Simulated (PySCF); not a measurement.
Isomers of C8H11F3, from PBE0-D3(BJ)/def2-SVP geometry optimisation, gas phase in PySCF 2.14.0. One conformer each, no zero-point energy, no frequencies.

Task: Which isomer lies lower at this level?
A. `[CH3:1][CH2:2][C@:3]12[CH2:4][C@:5]([C:6]([F:7])([F:8])[F:9])([CH2:10]1)[CH2:11]2` with C1–C2–C3–C4 60°: A = 2617, B = 615.3, C = 602.3 MHz, dipole 2.78 D
B. `[CH2:1]=[CH:2][C@H:3]([CH2:4][C:5]([F:6])([F:7])[F:8])[C:9](=[CH2:10])[CH3:11]` with C1–C2–C3–C4 -123°, C2–C3–C4–C5 68°, C2–C3–C9–C10 107°: A = 1658, B = 701.6, C = 581.4 MHz, dipole 2.12 D

Result: B. That is `C=C[C@H](CC(F)(F)F)C(=C)C`, 7.6 kcal/mol below the other.

```
                       SMILES                                                                      mapped SMILES      E (Eh)  relative (kcal/mol)  relative (kJ/mol)  dipole (D)
    C=C[C@H](CC(F)(F)F)C(=C)C     [CH2:1]=[CH:2][C@H:3]([CH2:4][C:5]([F:6])([F:7])[F:8])[C:9](=[CH2:10])[CH3:11]  -609.88690                  0.0                0.0        2.12
CC[C@]12C[C@](C(F)(F)F)(C1)C2  [CH3:1][CH2:2][C@:3]12[CH2:4][C@:5]([C:6]([F:7])([F:8])[F:9])([CH2:10]1)[CH2:11]2  -609.87480                  7.6               31.8        2.78
```

As drawn, the lower has a C=C bond outside aromatic rings, which the higher lacks; the higher has a four-membered ring and a quaternary carbon, which the lower lacks.

Of two timed runs behind this (PBE0-D3(BJ)/def2-SVP geometry optimisation; inputs of 22 atoms), the shorter needed 3.4 min of wall time and the longer 7.8 min, on one thread of Arm Neoverse N1 (where recorded). Some hosts were shared, so the times are rough.
